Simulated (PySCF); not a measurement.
A PySCF script (with the pyscf-properties extension) for the NMR shieldings of `CC/C=C(/Cl)BBr`, C4H7BBrCl, on a GFN2-xTB geometry:

```python
import basis_set_exchange as bse
import numpy as np
from pyscf import gto, dft
from pyscf.prop import nmr

atoms = """
C    -1.777011   -0.505954   -0.482735
C    -0.901262   -0.086099    0.703106
C     0.070639    0.961259    0.278056
C     1.364453    0.799713   -0.042146
Cl    2.216428    2.285072   -0.479058
B     2.269113   -0.447435   -0.107525
Br    1.595851   -2.172559   -0.282319
H    -2.278677    0.357152   -0.914142
H    -1.172731   -0.979772   -1.251643
H    -2.528018   -1.216660   -0.149917
H    -1.542444    0.337078    1.479885
H    -0.405666   -0.964483    1.112536
H    -0.345503    1.960236    0.215059
H     3.434150   -0.328021   -0.101324
"""
names = dict.fromkeys(["C", "Cl", "B", "Br", "H"], "pcSseg-1")
basis = {el: gto.basis.parse(bse.get_basis(n, elements=[el], fmt="nwchem")) for el, n in names.items()}
mol = gto.M(atom=atoms, basis=basis, charge=0, verbose=0)
mf = dft.RKS(mol, xc="PBE0")
mf.grids.level = 2
mf.grids.alignment = dft.numint.BLKSIZE   # the property module wants whole blocks of grid points
mf.conv_tol = 1e-9
mf.kernel()

calc = nmr.RKS(mf)   # GIAO
C = mf.mo_coeff
Co = C[:, mf.mo_occ > 0]
resp = mf.gen_response(singlet=True, hermi=2)
def vind(x):   # induced exchange potential for any number of trial vectors
    d = np.einsum("pi,xij,qj->xpq", C, 2 * x.reshape(-1, C.shape[1], Co.shape[1]), Co, optimize=True)
    return np.einsum("xpq,pi,qj->xij", resp(d - d.transpose(0, 2, 1)), C, Co, optimize=True).ravel()
mo1, _ = nmr.rhf.solve_mo1(calc, with_cphf=vind)
sigma = calc.kernel(mo1)
for i, s in enumerate(sigma):   # ppm
    w = np.linalg.eigvalsh((s + s.T) / 2)
    print("%2d %-2s iso %8.1f  s11 %8.1f  s22 %8.1f  s33 %8.1f" % (i, mol.atom_pure_symbol(i), w.mean(), *w))
```

Task: What are the results?

Result: 
```
 0 C  iso    171.8  s11    159.5  s22    170.1  s33    185.9
 1 C  iso    157.0  s11    138.9  s22    163.2  s33    168.9
 2 C  iso     15.1  s11    -95.3  s22     10.7  s33    129.9
 3 C  iso     38.3  s11    -70.4  s22     69.4  s33    115.9
 4 Cl iso    667.4  s11    455.3  s22    534.9  s33   1011.8
 5 B  iso     35.1  s11     -8.2  s22      6.9  s33    106.6
 6 Br iso   2059.5  s11   1391.9  s22   2008.9  s33   2777.8
 7 H  iso     30.6  s11     26.5  s22     28.5  s33     36.8
 8 H  iso     30.3  s11     25.2  s22     31.1  s33     34.7
 9 H  iso     30.5  s11     26.6  s22     27.0  s33     37.8
10 H  iso     29.5  s11     25.2  s22     27.6  s33     35.7
11 H  iso     28.2  s11     24.1  s22     27.6  s33     33.1
12 H  iso     24.3  s11     19.9  s22     23.2  s33     29.8
13 H  iso     24.7  s11     21.6  s22     22.6  s33     29.9
```

These numbers come from an equivalent density-fitted implementation of the same equations, which agrees with the script to about 0.01 ppm for H and up to a few tenths of a ppm for heavy atoms, so last digits may differ.

Relativistic effects, spin–orbit coupling among them, are left out; they matter for Br and for the light atoms bonded to it.

Size and cost of the density-fitted run: 185 basis functions, 66 s wall time on 1 thread of an Arm Neoverse N1, shared host; peak memory 0.77 GiB.
